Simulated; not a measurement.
Species: Hs3+. Configuration: [Rn] 5f14 6d4 7p1 (not the ground configuration). Method: scalar-relativistic Kohn-Sham, PBEsol, spin-polarised, spherical densities, finite nucleus; open shells are filled with parallel spins first (spin-orbit coupling, left out, can overturn this in heavy ions); Fermi nuclear charge, rms radius 5.97 fm (estimated from 0.836 A^(1/3) + 0.57 fm); computed with a radial shooting solver on a logarithmic mesh with Libxc functionals.

Radial electron density D(r) = 4 pi r^2 rho(r):

```
   r/bohr * D(r) (the largest magnitude, 224, reaches the edge; | marks zero)
0.0005447 |      *
0.0006342 |       *
0.0007442 |         *
0.0008733 |           *
 0.001017 |             *
 0.001193 |               *
   0.0014 |                  *
  0.00163 |                    *
 0.001913 |                        *
 0.002245 |                           *
 0.002613 |                              *
 0.003067 |                                 *
 0.003599 |                                    *
 0.004189 |                                      *
 0.004916 |                                       *
 0.005769 |                                        *
 0.006716 |                                        *
 0.007882 |                                      *
 0.009249 |                                     *
  0.01077 |                                   *
  0.01264 |                                  *
  0.01483 |                                  *
  0.01726 |                                     *
  0.02026 |                                         *
  0.02377 |                                               *
  0.02768 |                                                    *
  0.03248 |                                                      *
  0.03811 |                                                    *
  0.04437 |                                                *
  0.05207 |                                            *
   0.0611 |                                           *
  0.07113 |                                              *
  0.08348 |                                                   *
  0.09796 |                                                     *
    0.114 |                                                 *
   0.1338 |                                         *
    0.157 |                                    *
   0.1828 |                                     *
   0.2146 |                                         *
   0.2518 |                                       *
   0.2931 |                               *
    0.344 |                     *
   0.4037 |                *
   0.4699 |               *
   0.5514 |                *
   0.6471 |             *
   0.7534 |          *
   0.8841 |       *
    1.037 |     *
    1.208 |   *
    1.417 |  *
    1.663 | *
    1.936 |*
    2.272 |*
    2.667 *
    3.104 *
    3.643 *
    4.275 *
    4.977 *
     5.84 *
    6.854 *
    7.979 *
```

D(r) has 5 maxima, at r = 0.00586, 0.0330, 0.0956, 0.225, 0.521 bohr, and minima at 0.0132, 0.0587, 0.163, 0.437 bohr, inside which lie 1.79, 10.59, 30.28, 62.92 electrons.

The run behind this took 0.52 s on one thread (processor not recorded).
